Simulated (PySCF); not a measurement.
## Radial density of Ra (radium, neutral)

MN15, [Rn] 6d2, high-spin 3F determinant (an excited configuration). Calculation: PySCF 2.14, in aug-cc-pVDZ-X2C; the spin-free X2C one-electron Hamiltonian (Gaussian nucleus).

| r (bohr) | 4πr²ρ (e/bohr) | 4πr²(ρα − ρβ) |
| --- | --- | --- |
| 0.0183 | 109.6 | 0.0000 |
| 0.0308 | 144.7 | 0.0006 |
| 0.0519 | 164.9 | 0.0052 |
| 0.0872 | 135.7 | 0.0124 |
| 0.147 | 151.6 | 0.0014 |
| 0.247 | 99.18 | 0.0189 |
| 0.415 | 84.21 | 0.0028 |
| 0.698 | 34.09 | 0.0591 |
| 1.17 | 14.29 | -0.0002 |
| 1.98 | 5.820 | 0.2244 |
| 3.32 | 1.194 | 0.4753 |
| 5.59 | 0.2649 | 0.2574 |
| 9.40 | 0.03315 | 0.0331 |
| 15.8 | 0.001462 | 0.0014 |

Densities and radii are taken from the X2C orbitals without a picture-change correction, which distorts them close to the nucleus.

Spin-orbit coupling, absent here, splits the open shell strongly.
